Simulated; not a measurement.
The numbers below are computed, except where a source is named.
Neutral berkelium inside a hard spherical wall (all orbitals vanish at R), configuration held at [Rn] 5f9 7s2 and not refilled when levels cross. Level of theory: scalar-relativistic Kohn-Sham, PBE, spin-polarised, spherical densities, finite nucleus; open shells are filled with parallel spins first (spin-orbit coupling, left out, can overturn this in heavy ions); Fermi nuclear charge, rms radius 5.82 fm (estimated from 0.836 A^(1/3) + 0.57 fm) (a radial shooting solver on a logarithmic mesh with Libxc functionals). Eigenvalues in eV for spin up, with the zero of energy where the potential of the charges vanishes at infinity; a dash marks a level that is unbound or too diffuse for the functional's potential to be trusted. A positive occupied level is held by the wall or, in an anion where self-interaction has pushed it up, behind a barrier. The pressure on the wall is -dE/dV.

R (bohr)  E (hartree)  kinetic (hartree)    e(6s)    e(6p)   e(5f)   e(7s)  e(6d, empty)  e(7p, empty)  pressure (GPa)
free      -32048.2444          38540.972  -55.371  -24.556  -4.721  -4.049        -1.108        -0.926               0
20        -32048.2444          38540.972  -55.371  -24.556  -4.721  -4.049        -1.107        -0.924        < 0.0001
10        -32048.2423          38540.994  -55.236  -24.422  -4.588  -3.939        -0.954        -0.501          0.0487
5         -32047.9646          38542.354  -51.550  -20.929  -0.908   1.399         3.374         9.526            28.0
4         -32047.3483          38545.078  -47.632  -17.320   3.218  10.008         8.722        23.264             168
3         -32044.3732          38557.774  -36.285   -5.686  16.018  41.708        26.223        67.257            1680
2.5       -32038.7326          38579.944  -21.657   11.602  32.566  89.248        51.508        126.96            6880
2         -32021.0991          38643.714   14.262   57.551  68.439  207.11        115.59        266.22           36300

Run times: 8 timed runs behind this needed 0.39 to 0.5 s of wall time each (median 0.43 s), on one thread (processor not recorded).
